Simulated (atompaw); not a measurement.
**Building the PAW (atompaw) potential for curium (PBE, scalar-relativistic).**

The input file (atompaw 4.2.0.5):

```
Cm 96
GGA-PBE scalarrelativistic loggrid 2001 logderivrange -2 5 176
7 7 6 5 0 0
7 1 0
6 2 1
5 3 7
0 0 0
c
c
c
c
c
c
v
c
c
c
c
c
v
c
c
c
v
c
c
2
3.00 2.50 2.25 2.20
y
0.1
n
y
4.7
n
y
2
n
custom rrkj vanderbiltortho sinc
3 0 troulliermartins
3.00
3.00
3.00
3.00
3.00
3.00
PWSCFOUT
UPFDX 0.0125d0 UPFXMIN -7.d0 UPFZMESH 96.d0
END
```

Command:

```bash
atompaw < Cm.input > Cm.log
```

Resulting log (summary file):

```
[... start of the log left out ...]
   Valence                  :    -1021.13174789187406

 PAW parameters:
       lmax =            2
         rc =    3.0197452301138257
        irc =         1530
   rc_shape =    2.5025837247323568
    rc_vloc =    2.2545780212826245
    rc_core =    2.2080076912007858
   Vloc: Norm-conserving Troullier-Martins with l= 3;e=   0.0000E+00
   Projector type: RRKJ pseudization + Vanderbilt ortho.
   Sinc^2 compensation charge shape zeroed at   2.5026E+00

 Number of basis functions     6
 No.   n  nodes  l      Energy         Cp coeff         Occ
  1    7    6    0   -0.3327125E+00 -0.1680812E+03  0.2000000E+01
  2  999    7    0    0.1000000E+00 -0.3173425E+02  0.0000000E+00
  3    7    5    1   -0.8175646E-01 -0.1162343E-01  0.0000000E+00
  4  999    6    1    0.4700000E+01 -0.1526961E-02  0.0000000E+00
  5    6    3    2   -0.1474990E+00 -0.1170206E+00  0.1000000E+01
  6  999    4    2    0.2000000E+01 -0.8885905E-02  0.0000000E+00

 Eigenvalues of overlap operator (in the basis of projectors):
    1       -7.19800279E-01
    2       -4.03807568E-02
    3        8.50273817E-01
    4        1.31610011E+00
    5        1.17487490E+02
    6        1.08305672E+06

The overlap operator has at least one negative eigenvalue!
It might be not positive definite...
Program is stopping.
This probably means that your projectors are too similar
or that your PAW basis is incomplete.
Advice: try to change your input parameters (f.i. : reference energies).
```

The run stopped because the overlap operator built from these waves and projectors is not positive definite.

The run took about 17 s on one core of a shared server CPU.
